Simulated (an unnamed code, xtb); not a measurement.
# C2H6AlFSi: which of two structures lies lower

Structure I: a singlet given by its coordinates. Structure II: `[F][Al]1[CH2]C[SiH2]1`, a singlet. Both are isolated molecules in the gas phase, relaxed with B3LYP/6-31G*.

I (Å):

```tsv
atom	x (Å)	y (Å)	z (Å)
C	0.3029	-0.0604	1.5862
C	-2.1702	-0.7881	0.3568
Al	-0.3000	-1.4055	0.2776
F	0.4747	-2.6038	-0.5716
Si	-1.5303	0.5026	1.6232
H	1.0070	0.6998	1.2280
H	0.6838	-0.4366	2.5430
H	-1.7073	1.9042	1.1494
H	-2.1513	0.3414	2.9680
H	-2.9078	-1.4933	0.7576
H	-2.5903	-0.3586	-0.5603
```

Close contacts (Å): C1–Al3 1.97, C1–Si5 1.92, C2–Al3 1.97, C2–Si5 1.92, Al3–F4 1.66, Al3–Si5 2.64, C1–H6 1.10, C1–H7 1.10, C2–H10 1.10, C2–H11 1.10, Si5–H8 1.49, Si5–H9 1.49.

II (Å):

```xyz
11

C    -1.6240    0.4890    0.2404
C    -0.1145    0.3469    0.6459
Al   -1.2606    0.9328   -1.6576
F    -2.1703    0.9400   -3.0501
Si    0.9552    1.2263   -0.7257
H    -2.0736    1.3595    0.7391
H    -2.2315   -0.3793    0.5151
H     0.0838    0.7365    1.6517
H     0.1701   -0.7131    0.6485
H     2.1952    0.4866   -1.1038
H     1.3688    2.6058   -0.3272
```

Estimate which is lower in electronic energy at CCSD(T)/def2-SVP + ΔMP2/def2-TZVPP, and by roughly how much.

The CCSD(T)/def2-SVP + ΔMP2/def2-TZVPP calculation puts structure I lower, by 19.9 kcal/mol.

Level by level:

| level | geometry | E(II) − E(I) (kcal/mol) | departure from the last row (kcal/mol) | job, with rough time for the two |
| --- | --- | --- | --- | --- |
| B3LYP/6-31G* | B3LYP/6-31G* | +15.9 | −4.0 | optimisation, 52 s |
| HF/def2-SVP | B3LYP/6-31G* | +18.9 | −1.1 | part of the CCSD(T) run |
| MP2/def2-SVP | B3LYP/6-31G* | +18.4 | −1.5 | part of the CCSD(T) run |
| CCSD(T)/def2-SVP | B3LYP/6-31G* | +16.3 | −3.7 | single point |
| CCSD(T)/def2-SVP + ΔMP2/def2-TZVPP | B3LYP/6-31G* | +19.9 |  | single point, 31 s |

None of the levels shown reverses the order. The largest departure from CCSD(T)/def2-SVP + ΔMP2/def2-TZVPP is that of B3LYP/6-31G*, 4.0 kcal/mol. Levels run at GFN2-xTB geometries aren't shown. The last row adds to CCSD(T) the change of the MP2 difference between the two basis sets, here +3.7 kcal/mol, a large step that makes the value less sure.

With harmonic frequencies from B3LYP/6-31G* (ideal gas, rigid rotor, one conformer each, 298.15 K, 1 atm): on the last row, ΔE + ΔZPE = +21.2 kcal/mol. A mode under 50 cm⁻¹ makes harmonic enthalpies and free energies unreliable, so none is given.

The correlated steps freeze 13 core orbitals. Programs: unnamed code; the last row on 2 threads of Arm Neoverse V2 on a shared host.

Run times: on 2 threads of Arm Neoverse V2. The machines were shared, and the unnamed code was a development build.
